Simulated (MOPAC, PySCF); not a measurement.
C$_{4}$H$_{5}$B, SMILES `B1C=CC=C1` (lower singlet), neutral singlet in the gas phase. This singlet lies 1.01 eV below the relaxed triplet at the level frozen-core CCSD(T)/6-31g // B3LYP-D3(BJ)/def2-TZVP (unnamed code).

Cartesian coordinates (Å):
SMILES: B1C=CC=C1
```xyz
10

B      0.3583     1.2327     0.1321
C      1.2915    -0.0350     0.0027
C      0.4723    -1.0876    -0.1126
C     -0.9827    -0.6687    -0.0756
C     -1.1108     0.6566     0.0639
H      0.6884     2.3688     0.2537
H      2.3692    -0.1127    -0.0001
H      0.7646    -2.1261    -0.2209
H     -1.7869    -1.3916    -0.1560
H     -2.0638     1.1636     0.1128
```
Charge 0, spin multiplicity 1.

All levels are single points at this geometry (B3LYP-D3(BJ)/def2-TZVP); Pople sets use spherical d functions. Orbital energies aren't observables, and empty levels follow the basis.

HF/6-31G* in PySCF gives dipole (D) = 0.99.

Q: Estimate the dipole (D) from each of these levels: B3LYP-D3(BJ)/def2-TZVP in PySCF; PBE-D3(BJ)/def2-TZVP in PySCF; B3LYP/3-21G in PySCF; B3LYP/6-31G* in PySCF; M06-2X/6-31G* in PySCF; HF/STO-3G in PySCF; PM3 in MOPAC; PM6 in MOPAC.

A: 
| level | dipole (D) |
|---|---|
| B3LYP-D3(BJ)/def2-TZVP in PySCF | 1.00 |
| PBE-D3(BJ)/def2-TZVP in PySCF | 1.05 |
| B3LYP/3-21G in PySCF | 1.04 |
| B3LYP/6-31G* in PySCF | 1.02 |
| M06-2X/6-31G* in PySCF | 0.91 |
| HF/STO-3G in PySCF | 0.68 |
| PM3 in MOPAC | 1.52 |
| PM6 in MOPAC | 0.69 |
